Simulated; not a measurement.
Computed with an electronic-structure code on PBE0-D4/def2-TZVP structures; ΔE is electronic, products minus reactants. CCSD(T)/CBS is the MP2 limit (def2-TZVPP, def2-QZVPP) plus CCSD(T) − MP2 in def2-TZVPP, frozen cores. DFT in def2-TZVPP. B3LYP here is the variant with VWN-RPA as its local correlation; programs differ in this. One conformer a species, not always the lowest.

Consider the redistribution: `BO[SiH3]` + `C#C[SiH2]S[SiH3]` → `[SiH3]BO[SiH3]` + `C#C[SiH2]S`.

```json
{"level": "PBE-D4", "ΔE (kJ/mol)": "78.4", "difference from CCSD(T)/CBS": "-10.4"}
{"level": "r2SCAN-D4", "ΔE (kJ/mol)": "86.2", "difference from CCSD(T)/CBS": "-2.6"}
{"level": "PBE0-D4", "ΔE (kJ/mol)": "83.6", "difference from CCSD(T)/CBS": "-5.2"}
{"level": "B3LYP-D4", "ΔE (kJ/mol)": "85.3", "difference from CCSD(T)/CBS": "-3.5"}
{"level": "ωB97X-V", "ΔE (kJ/mol)": "85.0", "difference from CCSD(T)/CBS": "-3.8"}
{"level": "ωB97M-V", "ΔE (kJ/mol)": "89.7", "difference from CCSD(T)/CBS": "0.9"}
{"level": "B2PLYP", "ΔE (kJ/mol)": "85.1", "difference from CCSD(T)/CBS": "-3.7"}
{"level": "PBE", "ΔE (kJ/mol)": "73.5", "difference from CCSD(T)/CBS": "-15.3"}
{"level": "r2SCAN", "ΔE (kJ/mol)": "85.0", "difference from CCSD(T)/CBS": "-3.8"}
{"level": "PBE0", "ΔE (kJ/mol)": "79.2", "difference from CCSD(T)/CBS": "-9.6"}
{"level": "B3LYP", "ΔE (kJ/mol)": "77.2", "difference from CCSD(T)/CBS": "-11.6"}
{"level": "HF/def2-TZVPP", "ΔE (kJ/mol)": "88.1", "difference from CCSD(T)/CBS": "-0.7"}
{"level": "MP2/def2-TZVPP", "ΔE (kJ/mol)": "97.9", "difference from CCSD(T)/CBS": "9.1"}
{"level": "SCS-MP2/def2-TZVPP", "ΔE (kJ/mol)": "93.5", "difference from CCSD(T)/CBS": "4.7"}
{"level": "CCSD/def2-TZVPP", "ΔE (kJ/mol)": "83.3", "difference from CCSD(T)/CBS": "-5.5"}
{"level": "CCSD(T)/def2-TZVPP", "ΔE (kJ/mol)": "84.5", "difference from CCSD(T)/CBS": "-4.3"}
{"level": "HF/def2-QZVPP", "ΔE (kJ/mol)": "88.5", "difference from CCSD(T)/CBS": "-0.3"}
{"level": "MP2/def2-QZVPP", "ΔE (kJ/mol)": "100.6", "difference from CCSD(T)/CBS": "11.8"}
{"level": "SCS-MP2/def2-QZVPP", "ΔE (kJ/mol)": "96.1", "difference from CCSD(T)/CBS": "7.3"}
{"level": "HF/CBS(def2)", "ΔE (kJ/mol)": "88.6", "difference from CCSD(T)/CBS": "-0.2"}
{"level": "MP2/CBS(def2)", "ΔE (kJ/mol)": "102.2", "difference from CCSD(T)/CBS": "13.4"}
{"level": "CCSD/CBS(def2)", "ΔE (kJ/mol)": "87.6", "difference from CCSD(T)/CBS": "-1.2"}
{"level": "CCSD(T)/CBS", "ΔE (kJ/mol)": "88.8", "difference from CCSD(T)/CBS": "0"}
```

Largest T1 diagnostic among the species: 0.014.

From PBE to PBE0 (25 % exact exchange), in def2-TZVPP and without D4, ΔE moves by +5.7 kJ/mol. The D4 term adds +8.1 kJ/mol with B3LYP and +4.4 kJ/mol with PBE0; it sums over pairs of atoms, weighted by their polarisabilities, and B3LYP, whose exchange is more repulsive, gets the larger term.

CCSD(T)/CBS has its own doubt, a few kJ/mol and more with outer-core shells, so smaller differences from it don't rank the levels.

Wall-clock times of runs on species here (8 to 11 atoms): PBE-D4/def2-TZVPP single point (4 runs), 0.95 to 3.6 s each; B3LYP-D4/def2-TZVPP single point (4 runs), 1.2 to 7 s each; wB97X-V/def2-TZVPP single point (4 runs), 2.8 to 13 s each; wB97M-V/def2-TZVPP single point (4 runs), 3.7 to 18 s each; PBE0-D4/def2-TZVP relaxation (4 runs), 10 s to 2 min each; PBE0-D4/def2-TZVP vibrational analysis (3 runs), 25 s to 3.1 min each. They ran on 2 to 4 threads of Arm Neoverse V1 or Arm Neoverse V2. The hosts were shared with other jobs. The program was a development build.
